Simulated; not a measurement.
Reactions of CH6AlBS, SMILES `[BH2][AlH][S]C`.

Program: an electronic-structure code. Geometries: PBE0-D4/def2-TZVP. ΔE: electronic, gas phase. CBS: MP2 limit from def2 TZ/QZ plus the TZ coupled-cluster correction, frozen cores. This one scheme is used for every species. Functionals use def2-TZVPP. Elements past krypton have def2 core potentials. For Ge, In outer-core shells are correlated without core-valence functions, which leaves a few kJ/mol of doubt a bond. Scalar relativity is left out up to krypton. One conformer a species, not always the lowest. Close contacts that the SMILES don't draw, and that count in the energies: F···B 1.87 Å in `B[SiH2]C(B)F`.

```tsv
reaction	CCSD(T)/CBS(def2) (kJ/mol)
`[BH2][AlH][S]C` + `C[SiH2]O` → `[BH2][AlH][O][SiH2]C` + CH₃SH	-49
`[BH2][AlH][S]C` + `CB[SiH2]S` → `BS[SiH2]BC` + `C[S][AlH2]`	-124
`[BH2][AlH][S]C` + `F[SiH3]` → `B[SiH2]F` + `C[S][AlH2]`	-5
`[BH2][AlH][S]C` + `CN[SiH3]` → `[BH2][AlH][N](C)[SiH3]` + CH₃SH	?
`[BH2][AlH][S]C` + `B[SiH2]CF` → `B[SiH2]C(B)F` + `C[S][AlH2]`	-52
`[BH2][AlH][S]C` + `OC(O)O` → `BOC(O)O` + `C[S][AlH2]`	-168
`[BH2][AlH][S]C` + `[F][InH2]` → `[BH2][InH][F]` + `C[S][AlH2]`	?
`[BH2][AlH][S]C` + `[CH3][GeH]([NH2])[F]` → `B[NH][GeH]([CH3])[F]` + `C[S][AlH2]`	-171
```

Q: Fill in the missing values. (Best estimate.)

A: the program gave: `[BH2][AlH][S]C` + `CN[SiH3]` → `[BH2][AlH][N](C)[SiH3]` + CH₃SH: +13.1 kJ/mol; `[BH2][AlH][S]C` + `[F][InH2]` → `[BH2][InH][F]` + `C[S][AlH2]`: -24.8 kJ/mol.

Largest T1 diagnostic: 0.016, for `[F][InH2]`.

Wall times of runs on species here (4 to 14 atoms): PBE0-D4/def2-TZVPP single point (19 runs), 0.35 to 6.5 s each; PBE0-D4/def2-TZVP vibrational analysis (14 runs), 7.5 s to 4.8 min each. They ran on 2 to 4 threads of various AMD EPYC, Arm Neoverse and Intel Xeon processors (where recorded). Some hosts were shared, so the times are rough. The program was a development build.
